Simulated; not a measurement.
Values are calculated unless marked as measured or tabulated.
Neutral berkelium inside a hard spherical wall (all orbitals vanish at R), configuration held at [Rn] 5f9 7s2 and not refilled when levels cross. Level of theory: scalar-relativistic Kohn-Sham, PBE, spin-unpolarised, spherical densities, finite nucleus; Fermi nuclear charge, rms radius 5.82 fm (estimated from 0.836 A^(1/3) + 0.57 fm) (a radial shooting solver on a logarithmic mesh with Libxc functionals). Eigenvalues in eV, with the zero of energy where the potential of the charges vanishes at infinity; a dash marks a level that is unbound or too diffuse for the functional's potential to be trusted. A positive occupied level is held by the wall or, in an anion where self-interaction has pushed it up, behind a barrier. The pressure on the wall is -dE/dV.

R (bohr)  E (hartree)  kinetic (hartree)    e(6s)    e(6p)   e(7s)   e(5f)  e(6d, empty)  e(7p, empty)  pressure (GPa)
free      -32048.1188          38540.850  -54.274  -23.757  -3.930  -3.602        -0.907        -0.898               0
20        -32048.1188          38540.850  -54.274  -23.757  -3.930  -3.602        -0.907        -0.896        < 0.0001
8         -32048.1043          38540.962  -53.715  -23.207  -3.409  -3.053        -0.271         0.540           0.508
6         -32048.0188          38541.416  -52.247  -21.800  -1.509  -1.604         1.426         4.263            6.42
3.5       -32046.3454          38548.802  -42.489  -12.595  20.819   8.822        15.145        38.918             493
2.5       -32038.6003          38579.847  -20.473   12.585  90.024  33.859        52.295        127.78            6880
2         -32020.9528          38643.634   15.558   58.682  208.11  69.913        116.57        267.24           36300

Time and hardware: 7 timed runs behind this took 0.08 to 0.11 s of wall time each (median 0.1 s), on one thread (processor not recorded).
